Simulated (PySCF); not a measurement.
Correlation energy of Rn⁺ (radon, charge +1)

[Xe] 4f14 5d10 6s2 6p4 6d1, one real determinant (an excited configuration). Computed with PySCF 2.14 in x2c-TZVPPall with one added diffuse shell each of s, p, d, f type (12s8p7d4f, 99 functions), with the spin-free X2C one-electron Hamiltonian (Gaussian nucleus). Frozen: [Xe] 4f14 5d10; 7 electrons correlated.

```json
{"level": "CCSD", "correlation energy (mhartree)": "-102.41"}
{"level": "(T)", "correlation energy (mhartree)": "-3.67"}
{"level": "CCSD(T)", "correlation energy (mhartree)": "-106.08"}
```

Diagnostics: T1 = 0.0068, D1 = 0.0158, largest double amplitude 0.111.

The real determinant used has ⟨L²⟩ near 8 against 12 for a pure F term, so it mixes terms. Spin-orbit coupling is strong in this species (close to jj coupling), so the high-spin LS determinant is a model state, not a physical level. The outer electron is Rydberg-like, and this basis confines it to a smaller radius and binds it less than a complete one would.

Cost of the coupled-cluster step: roughly 8 core-seconds, for 7 correlated electrons.

The reference is one real determinant that mixes LS terms of this configuration.

Spin-orbit coupling is strong in this species, so the high-spin LS determinant is a model state.
